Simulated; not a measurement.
H, 1 electrons, occupied as 1s1. All-electron calculation, Dirac Kohn-Sham, PBE, spin-unpolarised, spherical densities, finite nucleus; Gaussian nuclear charge, rms radius 0.8783 fm. Program: a radial shooting solver on a logarithmic mesh with Libxc functionals.

Normalised radial functions P(r) = r R(r) (large component), r in bohr:

```
   r/bohr * 1s1/2 (the largest magnitude, 0.704, reaches the edge; | marks zero)
  0.08673 |           *
    0.101 |             *
   0.1175 |               *
   0.1368 |                 *
   0.1606 |                   *
   0.1869 |                      *
   0.2176 |                         *
   0.2554 |                             *
   0.2973 |                                *
   0.3461 |                                    *
   0.4062 |                                       *
   0.4729 |                                           *
   0.5505 |                                              *
   0.6408 |                                                 *
    0.752 |                                                    *
   0.8755 |                                                     *
    1.019 |                                                      *
    1.196 |                                                     *
    1.392 |                                                   *
    1.621 |                                                *
    1.902 |                                           *
    2.215 |                                      *
    2.578 |                                *
    3.001 |                         *
    3.522 |                   *
      4.1 |             *
    4.773 |        *
    5.601 |    *
    6.521 |  *
```

1s1/2: eigenvalue -6.493 eV, 0 radial nodes, <r> = 1.64 bohr, 90 % of the charge inside 2.96 bohr.

The run behind this took 0.04 s (wall time) on one thread (processor not recorded).
